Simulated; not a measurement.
Species: Lr4+. Configuration: [Rn] 5f13.

Method: Dirac Kohn-Sham, BLYP, spin-unpolarised, spherical densities, finite nucleus; open shells are shared between the two j in proportion to 2j + 1; Fermi nuclear charge, rms radius 5.95 fm (estimated from 0.836 A^(1/3) + 0.57 fm); computed with a radial shooting solver on a logarithmic mesh with Libxc functionals.

Energy parts (hartree):
part                        energy
total                  -37724.8092
kinetic                 49651.5153
electron-nucleus      -100448.3165
Hartree                 13666.4707
exchange-correlation     -594.4787

Orbitals (lengths in bohr, moments of r in powers of bohr):
| orbital | occ. | eigenvalue (hartree) | <r> | small-component weight |
|---|---|---|---|---|
| 1s1/2 | 2 | -5633.922 | 0.01143 | 1.67e-01 |
| 2s1/2 | 2 | -1101.943 | 0.04704 | 4.03e-02 |
| 2p1/2 | 2 | -1069.002 | 0.03732 | 4.06e-02 |
| 2p3/2 | 4 | -817.9489 | 0.04918 | 3.25e-02 |
| 3s1/2 | 2 | -288.9563 | 0.1234 | 1.40e-02 |
| 3p1/2 | 2 | -273.3706 | 0.1149 | 1.41e-02 |
| 3p3/2 | 4 | -213.8472 | 0.1361 | 1.16e-02 |
| 3d3/2 | 4 | -189.3547 | 0.1165 | 1.15e-02 |
| 3d5/2 | 6 | -178.1981 | 0.1225 | 1.10e-02 |
| 4s1/2 | 2 | -79.40330 | 0.2656 | 5.32e-03 |
| 4p1/2 | 2 | -72.03444 | 0.2620 | 5.23e-03 |
| 4p3/2 | 4 | -55.66223 | 0.3018 | 4.30e-03 |
| 4d3/2 | 4 | -44.06884 | 0.2947 | 4.08e-03 |
| 4d5/2 | 6 | -41.21637 | 0.3059 | 3.87e-03 |
| 4f5/2 | 6 | -25.93940 | 0.2873 | 3.53e-03 |
| 4f7/2 | 8 | -25.13310 | 0.2926 | 3.44e-03 |
| 5s1/2 | 2 | -19.80927 | 0.5358 | 1.89e-03 |
| 5p1/2 | 2 | -16.69432 | 0.5496 | 1.79e-03 |
| 5p3/2 | 4 | -12.33438 | 0.6323 | 1.43e-03 |
| 5d3/2 | 4 | -7.77909 | 0.6852 | 1.20e-03 |
| 5d5/2 | 6 | -7.13900 | 0.7128 | 1.12e-03 |
| 5f5/2 | 5.57143 | -2.05724 | 0.9414 | 6.66e-04 |
| 5f7/2 | 7.42857 | -1.95441 | 0.9684 | 6.34e-04 |
| 6s1/2 | 2 | -4.12621 | 1.161 | 4.78e-04 |
| 6p1/2 | 2 | -3.15211 | 1.272 | 3.95e-04 |
| 6p3/2 | 4 | -2.41898 | 1.514 | 2.77e-04 |

The highest occupied level is 5f7/2 at -53.182 eV. The electron density at the nucleus is 1.575e+07 e/bohr^3. Summed over all electrons, <r^2> = 43.33 bohr^2, which gives a Langevin (diamagnetic) susceptibility term of -34.3 x 10^-6 cm^3/mol. For comparison, the ionisation energy in NIST's Atomic Spectra Database is 56 eV (theoretical). In exact Kohn-Sham theory the highest level is minus the ionisation energy, but local and semilocal functionals leave it too shallow, through self-interaction and a potential that decays too fast; potentials with the right tail come closer.

Beside tabulated values, note that spin-unpolarised runs miss the spin-polarisation part of the exchange energy of open shells.

The run behind this needed 0.18 s (wall time) on one thread (processor not recorded).
